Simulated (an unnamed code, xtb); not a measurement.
PBE against PBE0 for [GeH3O3]+, multiplicity 1. Each level is taken at its own relaxed geometries (xtb for GFN2-xTB; the unnamed code for the rest; where no basis is named, def2-TZVP; correlated levels with the program's default frozen cores; DFT functionals carry a dispersion term only where D3 is named).

The structure compared is the lowest at PBE0 among those that both levels reach and that pass the checks made (modes over 15 cm⁻¹, clear bonding, no singlet with degenerate open orbitals and, where defined, T1 under 0.022 for singlets or 0.03 for open shells and <S²> within 0.1 of the pure value). Its geometry at PBE0:

```xyz
7

O     -1.3385    -0.9884    -0.7841
Ge    -0.0637    -0.1544    -0.0558
O     -0.2215     1.5250     0.1596
O      1.2290    -1.1647     0.3645
H     -2.1098    -0.4640    -1.0471
H      0.4967     2.0232     0.5751
H      2.0077    -0.7767     0.7877
```
Charge +1, spin multiplicity 1.

```tsv
quantity	GFN2-xTB	PBE	PBE0	MP2	PBE − PBE0
mean O–Ge bond (Å)	1.651	1.721	1.694	1.695	+0.027
mean O–H bond (Å)	0.969	0.981	0.968	0.974	+0.013
highest mode (cm⁻¹)	3452	3647	3816	3753	-169
harmonic zero-point energy (kcal/mol)	23.12	25.23	26.28	26.03	-1.06
```

The ab initio and DFT runs are restricted. MP2 started from a stationary point reached with PBE0/def2-TZVP. Only some starts were tried; other isomers or loose complexes may lie lower. Modes are matched by rank, not by symmetry. 

PBE0 is itself an approximate functional, so these are differences between two approximations. Differences are taken before rounding.
Bonds are judged by distance (1.2 times the sum of covalent radii, 1.32 for bridging hydrogen, 1.5 where pieces are held stiffly; atoms across a flat four-ring of two O, N, S or halogen bridges, and doubly bridged s-block atoms, are not joined).
